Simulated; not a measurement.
Species: Lr LVII. Configuration: [Kr] 4d10 4f1.

All-electron calculation, scalar-relativistic Kohn-Sham, exchange-only LDA, spin-polarised, spherical densities, point nucleus; open shells are filled with parallel spins first (spin-orbit coupling, left out, can overturn this in heavy ions). Program: a radial shooting solver on a logarithmic mesh with Libxc functionals.

Energy parts (hartree):
| part | energy |
|---|---|
| total | -35234.5484 |
| kinetic | 44689.0125 |
| electron-nucleus | -86615.4427 |
| Hartree | 7126.0560 |
| exchange | -434.1742 |

Orbitals (lengths in bohr, moments of r in powers of bohr):
| orbital | occ. | eigenvalue (hartree) | <r> |
|---|---|---|---|
| 1s up | 1 | -5775.326 | 0.01138 |
| 1s down | 1 | -5775.327 | 0.01138 |
| 2s up | 1 | -1216.118 | 0.04778 |
| 2s down | 1 | -1216.113 | 0.04778 |
| 2p up | 3 | -982.4969 | 0.04634 |
| 2p down | 3 | -982.4920 | 0.04634 |
| 3s up | 1 | -395.1949 | 0.1232 |
| 3s down | 1 | -395.1124 | 0.1232 |
| 3p up | 3 | -331.6556 | 0.1300 |
| 3p down | 3 | -331.5644 | 0.1300 |
| 3d up | 5 | -287.4103 | 0.1188 |
| 3d down | 5 | -287.3373 | 0.1188 |
| 4s up | 1 | -174.2193 | 0.2519 |
| 4s down | 1 | -174.1048 | 0.2520 |
| 4p up | 3 | -151.7975 | 0.2712 |
| 4p down | 3 | -151.6943 | 0.2712 |
| 4d up | 5 | -134.3906 | 0.2717 |
| 4d down | 5 | -134.2876 | 0.2718 |
| 4f up | 1 | -119.4708 | 0.2493 |
| 4f down | 0 | -119.3449 | 0.2494 |

The highest occupied level is 4f up at -3251.0 eV. For comparison, the ionisation energy in NIST's Atomic Spectra Database is 3250 eV (theoretical). In exact Kohn-Sham theory the highest level is minus the ionisation energy, but local and semilocal functionals leave it too shallow, through self-interaction and a potential that decays too fast; potentials with the right tail come closer.

The run behind this took 0.24 s (wall time) on one thread (processor not recorded).
